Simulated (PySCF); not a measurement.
How do the members of this family differ from one of them?

PySCF, CAM-B3LYP/def2-SVPD, density fitting, gas phase; each molecule at its own PBE0-D3(BJ)/def2-SVP geometry, one conformer. Singlet excitations by full TDDFT with frozen cores and triplets by Tamm–Dancoff TDDFT. 

Reference: `C[CH2][Al]([OH])[CH2]C`, with HOMO energy -8.44 eV, LUMO energy 0.27 eV, lowest singlet excitation 5.83 eV, lowest triplet excitation 5.55 eV, mean polarisability 78.7 au and dipole moment 1.40 D.

Changes against it:

```tsv
molecule	Δ HOMO energy (eV)	Δ LUMO energy (eV)	Δ lowest singlet excitation (eV)	Δ lowest triplet excitation (eV)	Δ mean polarisability (au)	Δ dipole moment (D)
C=[CH][Al]([CH2]C)[CH2]C	+0.05	-0.40	-0.88	-1.58	+20.7	-1.25
C[CH2][Al]([CH2]C)[N]=C=O	-0.27	-0.22	-0.55	-0.51	+15.8	+1.85
C[CH2][Al]([CH2]C)[S]C	+0.28	+0.11	-0.25	-0.62	+30.9	+0.47
C[CH2][Al]([I])[CH2]C	-0.01	-0.32	-0.77	-0.68	+31.9	+0.89
C[CH2][Al]([C]#N)[CH2]C	-0.63	-1.03	-0.97	-0.93	+9.1	+2.96
C[CH2][Al]([Br])[CH2]C	-0.27	-0.15	-0.52	-0.49	+17.4	+0.92
C[CH2][Al]([CH2]C)[N]=C=S	+0.14	-0.67	-1.38	-1.34	+39.2	+2.19
```

Rows whose labels were lost:

```tsv
row	Δ HOMO energy (eV)	Δ LUMO energy (eV)	Δ lowest singlet excitation (eV)	Δ lowest triplet excitation (eV)	Δ mean polarisability (au)	Δ dipole moment (D)
P	+0.15	+0.11	-0.19	-0.16	+12.2	-0.53
Q	+0.19	-0.68	-1.44	-1.76	+30.7	+0.09
R	-0.03	-0.45	-1.00	-1.00	+17.3	-1.08
```

Question: Which row belongs to which of `C[CH2][Al]([SiH3])[CH2]C`, `C#[C][Al]([CH2]C)[CH2]C` and `C[CH2][Al]([CH2]C)[O]C`?

Answer: P = `C[CH2][Al]([CH2]C)[O]C`, Q = `C[CH2][Al]([SiH3])[CH2]C` and R = `C#[C][Al]([CH2]C)[CH2]C`. P and Q are told apart most clearly by the mean polarisability (+12.2 against +30.7 au); P and R are told apart most clearly by the lowest triplet excitation (-0.16 against -1.00 eV); Q and R are told apart most clearly by the mean polarisability (+30.7 against +17.3 au).

Question: Which row has the smallest HOMO–LUMO gap and which the largest, and does the HOMO or the LUMO shift more there?

Answer: Smallest, counted from the reference: Q, -0.87 eV (HOMO +0.19, LUMO -0.68), the larger shift being that of the LUMO. Largest: `C[CH2][Al]([Br])[CH2]C`, +0.12 eV (HOMO -0.27, LUMO -0.15), the larger shift being that of the HOMO.

Question: Fit a straight line for the change of the mean polarisability against that of the HOMO energy over the labelled rows, and test it on P, Q and R.

Answer: Over the 7 labelled rows the slope is 29.6 au/eV, the intercept +26.6 au, r = 0.85 and the standard error 6.1 au. P: predicted +31.0, computed +12.2 au; Q: predicted +32.2, computed +30.7 au; R: predicted +25.7, computed +17.3 au. The mean miss is 9.6 au, against 8.3 au for guessing the labelled rows' mean: the line is of no use for them.

Cost: 11 timed runs behind this (TDDFT CAM-B3LYP/def2-SVPD; inputs of 16 to 20 atoms) took 69 s to 16 min of wall time each (median 2.2 min), on one thread of various Arm Neoverse and Intel Xeon processors. The hosts were shared with other jobs.
